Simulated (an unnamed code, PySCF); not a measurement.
B(F)(Cl)2(NH3) (BCl2FH3N), SMILES ClB(F)Cl.N (of its parts, which are bonded in the computed structure), neutral, multiplicity 1. Atoms are numbered in the order given.

```xyz
8

B      0.3502    -0.0322     0.0291
F      1.6352     0.0220     0.4834
Cl    -0.8293    -0.7969     1.2234
Cl    -0.2428     1.5481    -0.7150
N      0.3819    -1.0856    -1.2357
H     -0.5561    -1.1827    -1.6362
H      0.6980    -2.0100    -0.9218
H      1.0138    -0.7437    -1.9684
```

Geometry optimised at TPSSh-D3(BJ)/def2-SVP.

Two levels are set side by side: PBE-D3(BJ)/def2-SVP (unnamed code) and TPSSh-D3(BJ)/def2-SVP (PySCF). Each level has its own optimised geometry; the coordinates shown are those of the second. Frequencies come from the Hessian of PySCF at each geometry. Differences are taken from unrounded values.

```csv
quantity,TPSSh-D3(BJ)
mean bond length (Å),1.397
bond B1–F2 (Å),1.364
bond B1–Cl3 (Å),1.845
bond B1–Cl4 (Å),1.845
bond B1–N5 (Å),1.646
bond N5–H6 (Å),1.025
bond N5–H7 (Å),1.026
bond N5–H8 (Å),1.026
highest harmonic wavenumber (cm⁻¹),3547
mean harmonic wavenumber (cm⁻¹),1201
zero-point energy (kcal/mol),30.90
```

**Question.** What does PBE-D3(BJ) give, and how far is it from TPSSh-D3(BJ)? (An estimate is asked for; the answer gives what the named calculation found.)

**Answer.** 
```json
[
 {"quantity": "mean bond length (Å)", "PBE-D3(BJ)": "1.402", "PBE-D3(BJ) minus TPSSh-D3(BJ)": "0.005"},
 {"quantity": "bond B1–F2 (Å)", "PBE-D3(BJ)": "1.370", "PBE-D3(BJ) minus TPSSh-D3(BJ)": "0.006"},
 {"quantity": "bond B1–Cl3 (Å)", "PBE-D3(BJ)": "1.847", "PBE-D3(BJ) minus TPSSh-D3(BJ)": "0.002"},
 {"quantity": "bond B1–Cl4 (Å)", "PBE-D3(BJ)": "1.847", "PBE-D3(BJ) minus TPSSh-D3(BJ)": "0.002"},
 {"quantity": "bond B1–N5 (Å)", "PBE-D3(BJ)": "1.652", "PBE-D3(BJ) minus TPSSh-D3(BJ)": "0.006"},
 {"quantity": "bond N5–H6 (Å)", "PBE-D3(BJ)": "1.030", "PBE-D3(BJ) minus TPSSh-D3(BJ)": "0.006"},
 {"quantity": "bond N5–H7 (Å)", "PBE-D3(BJ)": "1.032", "PBE-D3(BJ) minus TPSSh-D3(BJ)": "0.006"},
 {"quantity": "bond N5–H8 (Å)", "PBE-D3(BJ)": "1.032", "PBE-D3(BJ) minus TPSSh-D3(BJ)": "0.006"},
 {"quantity": "highest harmonic wavenumber (cm⁻¹)", "PBE-D3(BJ)": "3492", "PBE-D3(BJ) minus TPSSh-D3(BJ)": "-56"},
 {"quantity": "mean harmonic wavenumber (cm⁻¹)", "PBE-D3(BJ)": "1171", "PBE-D3(BJ) minus TPSSh-D3(BJ)": "-30"},
 {"quantity": "zero-point energy (kcal/mol)", "PBE-D3(BJ)": "30.12", "PBE-D3(BJ) minus TPSSh-D3(BJ)": "-0.78"}
]
```

Exact exchange shortens and stiffens bonds; PBE has none. Differences between two approximate levels are no errors against the true value.
